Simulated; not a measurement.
Reactions of H9NSi3, SMILES `N[SiH2][SiH2][SiH3]`.

Computed with an electronic-structure code on PBE0-D4/def2-TZVP structures; ΔE is electronic, products minus reactants. CCSD(T)/CBS is the MP2 limit (def2-TZVPP, def2-QZVPP) plus CCSD(T) − MP2 in def2-TZVPP, frozen cores. This one scheme is used for every species. Functionals use def2-TZVPP. Elements past krypton have def2 core potentials. For In, Sn outer-core shells are correlated without core-valence functions, which leaves a few kJ/mol of doubt a bond. Each species was taken in one conformer, which may not be the lowest.

| reaction | PBE-D4 (eV) | MP2/CBS(def2) (eV) | r2SCAN-D4 (eV) |
| --- | --- | --- | --- |
| `N[SiH2][SiH2][SiH3]` + `S[SiH]1CO1` → `[SiH3]S[SiH]1CO1` + `N[SiH2][SiH3]` | -0.44 | -0.65 | -0.52 |
| `N[SiH2][SiH2][SiH3]` + `[SnH4]` → `N[SiH2][SnH3]` + `[SiH3][SiH3]` | -0.15 | -0.29 | -0.17 |
| `N[SiH2][SiH2][SiH3]` + `CSS` → `CSS[SiH2][SiH3]` + `N[SiH3]` | -0.48 | -0.72 | -0.54 |
| `N[SiH2][SiH2][SiH3]` + CH₃NH₂ → `CN[SiH2]N` + `[SiH3][SiH3]` | -0.47 | -0.72 | -0.61 |
| `N[SiH2][SiH2][SiH3]` + `OB(O)[SiH3]` → `OB([SiH3])O[SiH3]` + `N[SiH2][SiH3]` | -0.69 | -1.01 | -0.88 |
| `N[SiH2][SiH2][SiH3]` + `F[SiH2]Cl` → `F[SiH](Cl)[SiH2][SiH3]` + `N[SiH3]` | 0.01 | 0.03 | 0.02 |
| `N[SiH2][SiH2][SiH3]` + `OC(O)(O)F` → `OC(O)(F)O[SiH3]` + `N[SiH2][SiH3]` | -0.55 | -0.87 | -0.73 |
| `N[SiH2][SiH2][SiH3]` + `O=C(O)O` → `O=C(O)O[SiH2][SiH3]` + `N[SiH3]` | -0.53 | -0.84 | -0.70 |
| `N[SiH2][SiH2][SiH3]` + `[NH2][InH][OH]` → `[OH][InH][NH][SiH3]` + `N[SiH2][SiH3]` | -0.31 | -0.61 | -0.46 |

Q: Give the CCSD(T)/CBS values in the same order. (An estimate is asked.)

A: The calculation gave: -0.55, -0.24, -0.60, -0.65, -0.95, 0.03, -0.80, -0.79, -0.55 eV.

Largest T1 diagnostic: 0.016, for `[NH2][InH][OH]`.

Wall times of runs on species here (5 to 13 atoms): PBE-D4/def2-TZVPP single point (22 runs), 0.65 to 6 s each on 2 to 4 threads, plus one NVIDIA H100 GPU for one of the runs; PBE0-D4/def2-TZVP vibrational analysis (14 runs), 15 s to 3.2 min each on 2 to 4 threads. They ran on various AMD EPYC, Arm Neoverse and Intel Xeon processors (where recorded). Some hosts and some GPUs were shared, so the times are rough. The program was a development build.
